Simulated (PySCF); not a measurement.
C$_{4}$H$_{10}$BO$_{3}$, charge -1, singlet, at a GFN2-xTB geometry (a state made from the parent by changing its charge). Base run: PySCF with DF-HF/6-31G.

The PySCF input:
```python
from pyscf import gto, scf

mol = gto.Mole()
mol.atom = '''
    C    -3.26261614   -0.56582763   -0.16694160
    C    -2.32174130    0.63244116    0.02188148
    O    -1.11347288    0.45950418   -0.63171982
    B    -0.00499610   -0.02704256    0.19772690
    O    -0.00985833   -0.22043756    1.44745393
    O     1.11241867   -0.24184755   -0.72964608
    C     2.31449291   -0.60703497   -0.14778705
    C     3.28194474    0.57816771   -0.02031026
    H    -4.21583913   -0.38898045    0.33242504
    H    -3.43824839   -0.73980813   -1.22727908
    H    -2.78977802   -1.44760489    0.25682350
    H    -2.14822407    0.77225908    1.10092651
    H    -2.80881659    1.54089258   -0.37898644
    H     2.78439080   -1.38973032   -0.77260667
    H     2.13290651   -1.02067232    0.85713264
    H     4.22878189    0.25624760    0.41449614
    H     2.82827336    1.33137375    0.61819856
    H     3.46635318    1.01700560   -0.99952435
'''
mol.basis = '6-31g'
mol.charge = -1
mol.verbose = 4
mol.build()

mf = scf.RHF(mol)
mf = mf.density_fit(auxbasis='def2-universal-jkfit')
mf.kernel()
mf.analyze()
```

The base run was repeated with changes; each row names its change, and settings that it needs were set with it.

```json
[
 {"change": "base", "ΔE vs base (mEh)": "0.000", "SCF cycles": "11"},
 {"change": "diis_space = 12", "ΔE vs base (mEh)": "0.000", "SCF cycles": "11"},
 {"change": "damp = 0.5; diis_start_cycle = 5", "ΔE vs base (mEh)": "0.000", "SCF cycles": "12"},
 {"change": "diis_space = 2", "ΔE vs base (mEh)": "0.000", "SCF cycles": "15"},
 {"change": "level_shift = 0.3 (with mf.max_cycle = 100)", "ΔE vs base (mEh)": "0.000", "SCF cycles": "13"},
 {"change": "init_guess = mod_huckel", "ΔE vs base (mEh)": "0.000", "SCF cycles": "11"},
 {"change": "diis_space = 4", "ΔE vs base (mEh)": "0.000", "SCF cycles": "12"},
 {"change": "diis = off; damp = 0.3 (with mf.diis_start_cycle = 200; with mf.max_cycle = 150)", "ΔE vs base (mEh)": "0.000", "SCF cycles": "20"},
 {"change": "init_guess = atom", "ΔE vs base (mEh)": "0.000", "SCF cycles": "11"},
 {"change": "diis_space = 20", "ΔE vs base (mEh)": "0.000", "SCF cycles": "11"},
 {"change": "DIIS = ADIIS", "ΔE vs base (mEh)": "0.000", "SCF cycles": "17"},
 {"change": "init_guess = huckel", "ΔE vs base (mEh)": "0.000", "SCF cycles": "11"},
 {"change": "conv_tol = 1e-4", "ΔE vs base (mEh)": "0.001", "SCF cycles": "6"}
]
```
